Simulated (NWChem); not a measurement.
System: AlPH6O3; SMILES of its parts P.[OH][Al]([OH])[OH]

Input file for NWChem:

```
start job
memory heap 200 mb stack 900 mb global 1100 mb
geometry units angstroms noautosym nocenter noautoz
  Al     0.012719    -0.695335    -0.115223
  O      1.484593    -1.021631     0.734967
  H      2.243040    -1.304346     0.208275
  O      0.047854    -0.703817    -1.845621
  H     -0.745098    -1.016193    -2.299765
  O     -1.485352    -1.052208     0.674775
  H     -1.437042    -1.522249     1.516987
  P     -0.019098     1.850999     0.217305
  H      1.003258     2.633751    -0.363059
  H      0.043691     2.374842     1.527423
  H     -1.128929     2.592472    -0.244459
end
basis spherical
  * library 6-31g*
end
dft
  xc b3lyp
  iterations 150
end
tddft
  cis
  nroots 8
  notriplet
end
task tddft energy
```

Excerpt of the output:

```
             Northwest Computational Chemistry Package (NWChem) 7.3.0
             --------------------------------------------------------

                             Geometry "geometry" -> ""
                             -------------------------

 Output coordinates in angstroms (scale by  1.889725989 to convert to a.u.)

  No.       Tag          Charge          X              Y              Z
 ---- ---------------- ---------- -------------- -------------- --------------
    1 Al                  13.0000     0.01271900    -0.69533500    -0.11522300
    2 O                    8.0000     1.48459300    -1.02163100     0.73496700
    3 H                    1.0000     2.24304000    -1.30434600     0.20827500
    4 O                    8.0000     0.04785400    -0.70381700    -1.84562100
    5 H                    1.0000    -0.74509800    -1.01619300    -2.29976500
    6 O                    8.0000    -1.48535200    -1.05220800     0.67477500
    7 H                    1.0000    -1.43704200    -1.52224900     1.51698700
    8 P                   15.0000    -0.01909800     1.85099900     0.21730500
    9 H                    1.0000     1.00325800     2.63375100    -0.36305900
   10 H                    1.0000     0.04369100     2.37484200     1.52742300
   11 H                    1.0000    -1.12892900     2.59247200    -0.24445900

 Effective nuclear repulsion energy (a.u.)     297.8449691174

                                 NWChem DFT Module
                                 -----------------

 Summary of "ao basis" -> "ao basis" (spherical)
 ------------------------------------------------------------------------------
       Tag                 Description            Shells   Functions and Types
 ---------------- ------------------------------  ------  ---------------------
 Al                          6-31g*                  8       18   4s3p1d
 O                           6-31g*                  6       14   3s2p1d
 H                           6-31g*                  2        2   2s
 P                           6-31g*                  8       18   4s3p1d

            General Information
            -------------------
          SCF calculation type: DFT
          Wavefunction type:  closed shell.
          No. of atoms     :    11
          No. of electrons :    58
           Alpha electrons :    29
            Beta electrons :    29
          Charge           :     0
          Spin multiplicity:     1
          Use of symmetry is: off; symmetry adaption is: off
          Maximum number of iterations: 150
          AO basis - number of functions:    90
                     number of shells:    46
          Convergence on energy requested:  1.00D-06
          Convergence on density requested:  1.00D-05
          Convergence on gradient requested:  5.00D-04

              XC Information
              --------------
                         B3LYP Method XC Potential
                     Hartree-Fock (Exact) Exchange  0.200
                        Slater Exchange Functional  0.800 local
                    Becke 1988 Exchange Functional  0.720 non-local
              Lee-Yang-Parr Correlation Functional  0.810
                  VWN I RPA Correlation Functional  0.190 local

             Grid Information
             ----------------
          Grid used for XC integration:  medium
          Radial quadrature: Mura-Knowles
          Angular quadrature: Lebedev.
          Tag              B.-S. Rad. Rad. Pts. Rad. Cut. Ang. Pts.
          ---              ---------- --------- --------- ---------
          Al                  1.25       88          10.0       590
          O                   0.60       49          11.0       434
          H                   0.35       45          12.0       434
          P                   1.00       88          10.0       590
          Grid pruning is: on
          Number of quadrature shells:   593
          Spatial weights used:  Erf1

      Superposition of Atomic Density Guess
      -------------------------------------

 Sum of atomic energies:        -809.74122950

      Non-variational initial energy
      ------------------------------

 Total energy =    -810.896625
 1-e energy   =   -1712.854868
 2-e energy   =     604.113274
 HOMO         =      -0.366687
 LUMO         =      -0.008848

[...]

                                NWChem TDDFT Module
                                -------------------

            General Information
            -------------------
           No. of orbitals :     180
            Alpha orbitals :      90
             Beta orbitals :      90
        Alpha frozen cores :       0
         Beta frozen cores :       0
     Alpha frozen virtuals :       0
      Beta frozen virtuals :       0
         Spin multiplicity :       1
    Number of AO functions :      90
        Use of symmetry is : off
      Symmetry adaption is : off
         Schwarz screening :  0.10D-07

              XC Information
              --------------
                  B3LYP Method XC Potential
              Hartree-Fock (Exact) Exchange   0.20
                 Slater Exchange Functional   0.80 local
             Becke 1988 Exchange Functional   0.72 non-local
       Lee-Yang-Parr Correlation Functional   0.81
           VWN I RPA Correlation Functional   0.19 local

             TDDFT Information
             -----------------
          Calculation type : Tamm-Dancoff TDDFT
         Wavefunction type : Restricted singlets
          No. of electrons :      58
           Alpha electrons :      29
            Beta electrons :      29
              No. of roots :       8
          Max subspacesize :    5600
            Max iterations :     100
               Target root :       1
           Target symmetry : none
      Symmetry restriction : off
                 Algorithm : Optimal
        Davidson threshold :  0.10D-03

    8 smallest eigenvalue differences (eV)
--------------------------------------------------------
  No. Spin  Occ  Vir  Irrep   E(Occ)    E(Vir)   E(Diff)
--------------------------------------------------------
    1    1   29   30 a        -0.272     0.006     7.561
    2    1   29   31 a        -0.272     0.006     7.562
    3    1   28   30 a        -0.278     0.006     7.715
    4    1   27   30 a        -0.278     0.006     7.716
    5    1   28   31 a        -0.278     0.006     7.716
    6    1   27   31 a        -0.278     0.006     7.717
    7    1   29   32 a        -0.272     0.022     8.005
    8    1   28   32 a        -0.278     0.022     8.159
--------------------------------------------------------

  Entering Davidson iterations
  Restricted singlet excited states

  Iter   NTrls   NConv    DeltaV     DeltaE      Time
  ----  ------  ------  ---------  ---------  ---------
    1      8       0     0.90E-01   0.10+100       16.9
    2     16       0     0.18E-01   0.84E-02       17.7
    3     24       0     0.10E-01   0.69E-03       13.8
    4     32       0     0.41E-02   0.33E-03       14.2
    5     40       1     0.97E-03   0.25E-04       14.1
    6     47       4     0.26E-03   0.18E-05       13.5
    7     51       6     0.69E-03   0.10E-05       12.8
    8     53       6     0.58E-03   0.32E-05       11.9
    9     55       7     0.14E-03   0.47E-06       11.8
   10     56       8     0.59E-04   0.34E-07       10.5
  ----  ------  ------  ---------  ---------  ---------
  Convergence criterion met

  Ground state a        -813.203422730986 a.u.

  ----------------------------------------------------------------------------
  Root   1 singlet a              0.247085563 a.u.                6.7235 eV
  ----------------------------------------------------------------------------
     Transition Moments    X -0.16307   Y -0.03941   Z  0.28053
     Dipole Oscillator Strength                    0.0175995977
     Electric Quadrupole                           0.0000000129
     Magnetic Dipole                               0.0000013388
     Total Oscillator Strength                     0.0176009493

     Occ.   27  a   ---  Virt.   30  a        0.10675
     Occ.   27  a   ---  Virt.   32  a       -0.30112
     Occ.   27  a   ---  Virt.   33  a       -0.06107
     Occ.   28  a   ---  Virt.   31  a        0.10628
     Occ.   28  a   ---  Virt.   32  a       -0.10831
     Occ.   29  a   ---  Virt.   30  a        0.90630
     Occ.   29  a   ---  Virt.   31  a        0.18223
  ----------------------------------------------------------------------------
  Root   2 singlet a              0.247101696 a.u.                6.7240 eV
  ----------------------------------------------------------------------------
     Transition Moments    X -0.28353   Y  0.01902   Z -0.16191
     Dipole Oscillator Strength                    0.0176213955
     Electric Quadrupole                           0.0000000128
     Magnetic Dipole                               0.0000013595
     Total Oscillator Strength                     0.0176227678

     Occ.   27  a   ---  Virt.   31  a        0.10741
     Occ.   27  a   ---  Virt.   32  a        0.10845
     Occ.   28  a   ---  Virt.   30  a       -0.10861
     Occ.   28  a   ---  Virt.   32  a       -0.30423
     Occ.   28  a   ---  Virt.   33  a       -0.06154
     Occ.   29  a   ---  Virt.   30  a        0.18230
     Occ.   29  a   ---  Virt.   31  a       -0.90483
  ----------------------------------------------------------------------------
  Root   3 singlet a              0.250451805 a.u.                6.8151 eV
  ----------------------------------------------------------------------------
     Transition Moments    X  0.02469   Y -0.00180   Z  0.01244
     Dipole Oscillator Strength                    0.0001281295
     Electric Quadrupole                           0.0000000339
     Magnetic Dipole                               0.0000006758
     Total Oscillator Strength                     0.0001288392

[...]
```

Level: B3LYP/6-31G* (spherical d), TDA. Geometry: optimised at B3LYP/6-31G* (spherical d). B3LYP is NWChem's, with the RPA form of VWN correlation.
